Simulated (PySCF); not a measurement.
Intended: HTe (SMILES [TeH]), doublet, at a GFN2-xTB geometry (core potentials on Te), PBE0/def2-TZVP, IEF-PCM(water) (PySCF).

Here is a job for PySCF.
```python
from pyscf import gto, scf, dft, solvent

mol = gto.M(
    atom='''
Te   -0.000000   -0.000000   -0.031107
H     0.000000    0.000000    1.617561
''',
    basis='def2-tzvp',
    ecp={'Te': 'def2-tzvp'},
    charge=0,
    spin=1,
    verbose=4,
)

mf = dft.UKS(mol)
mf.xc = 'pbe0'
mf.PCM()
mf.kernel()
```

Output, abridged:

```
PySCF version 2.14.0

[INPUT] verbose = 4
[INPUT] num. atoms = 2
[INPUT] num. electrons = 25
[INPUT] charge = 0
[INPUT] spin (= nelec alpha-beta = 2S) = 1
[INPUT] symmetry False subgroup None
[INPUT] Mole.unit = angstrom
[INPUT] Symbol           X                Y                Z      unit          X                Y                Z       unit  Magmom
[INPUT]  1 Te     0.000000000000   0.000000000000  -0.031107000000 AA    0.000000000000   0.000000000000  -0.058783710557 Bohr   0.0
[INPUT]  2 H      0.000000000000   0.000000000000   1.617561000000 AA    0.000000000000   0.000000000000   3.056747279778 Bohr   0.0

nuclear repulsion = 7.70334176564354
number of shells = 20
number of NR pGTOs = 100
number of NR cGTOs = 56
basis = def2-tzvp
ecp = {'Te': 'def2-tzvp'}

******** <class 'pyscf.dft.uks.UKS'> ********
method = UKS
initial guess = minao
damping factor = 0
level_shift factor = 0
DIIS = <class 'pyscf.scf.diis.CDIIS'>
diis_start_cycle = 1
diis_space = 8
diis_damp = 0
SCF conv_tol = 1e-09
SCF conv_tol_grad = None
SCF max_cycles = 50
direct_scf = True
direct_scf_tol = 1e-13
number electrons alpha = 13  beta = 12
XC library pyscf.dft.libxc version 7.1.2
    S. Lehtola, C. Steigemann, M. J. T. Oliveira, and M. A. L. Marques,  SoftwareX 7, 1–5 (2018)
XC functionals = pbe0
    C. Adamo and V. Barone,  J. Chem. Phys. 110, 6158 (1999)
    M. Ernzerhof and G. E. Scuseria,  J. Chem. Phys. 110, 5029 (1999)
radial grids:
    Treutler-Ahlrichs [JCP 102, 346 (1995); DOI:10.1063/1.469408] (M4) radial grids

becke partition: Becke, JCP 88, 2547 (1988); DOI:10.1063/1.454033
pruning grids: <function nwchem_prune>
grids dens level: 3
symmetrized grids: False
atomic radii adjust function: <function treutler_atomic_radii_adjust>
small_rho_cutoff = 0
Set gradient conv threshold to 3.16228e-05
tot grids = 31768
init E= -226.789191256607

cycle= 1 E= -267.31188198722  delta_E= -40.5  |g|= 1.99  |ddm|= 19.4
cycle= 2 E= -267.519818876733  delta_E= -0.208  |g|= 2.01  |ddm|= 5.76
cycle= 3 E= -268.599267857893  delta_E= -1.08  |g|= 0.106  |ddm|=  2.4
cycle= 4 E= -268.599056251552  delta_E= 0.000212  |g|= 0.106  |ddm|= 0.15
cycle= 5 E= -268.602723968909  delta_E= -0.00367  |g|= 0.00283  |ddm|= 0.0783
cycle= 6 E= -268.602729790308  delta_E= -5.82e-06  |g|= 0.0012  |ddm|= 0.00864
cycle= 7 E= -268.60273096067  delta_E= -1.17e-06  |g|= 0.000209  |ddm|= 0.00246
cycle= 8 E= -268.602731036989  delta_E= -7.63e-08  |g|= 8.03e-05  |ddm|= 0.000546
cycle= 9 E= -268.602731051372  delta_E= -1.44e-08  |g|= 2.35e-05  |ddm|= 0.000264
cycle= 10 E= -268.602731052768  delta_E= -1.4e-09  |g|= 3.97e-06  |ddm|= 9.56e-05
cycle= 11 E= -268.602731052797  delta_E= -2.86e-11  |g|= 5.51e-07  |ddm|= 1.41e-05
Extra cycle  E= -268.602731052796  delta_E= 3.98e-13  |g|= 3.55e-07  |ddm|= 1.4e-06
converged SCF energy = -268.602731052796  <S^2> = 0.75400486  2S+1 = 2.0040009
```

Task: Why isn't this the intended calculation, and what should change?

Result: mf.PCM() returns a new object, which wasn't kept. The run ends without an error, but with the wrong result: -268.60273 Eh against -268.60500 Eh for the correct input (1.42 kcal/mol). Mend: mf = mf.PCM().
```diff
 mf.xc = 'pbe0'
-mf.PCM()
+mf = mf.PCM()
+mf.with_solvent.method = 'IEF-PCM'
+mf.with_solvent.eps = 78.3553
 mf.kernel()
```
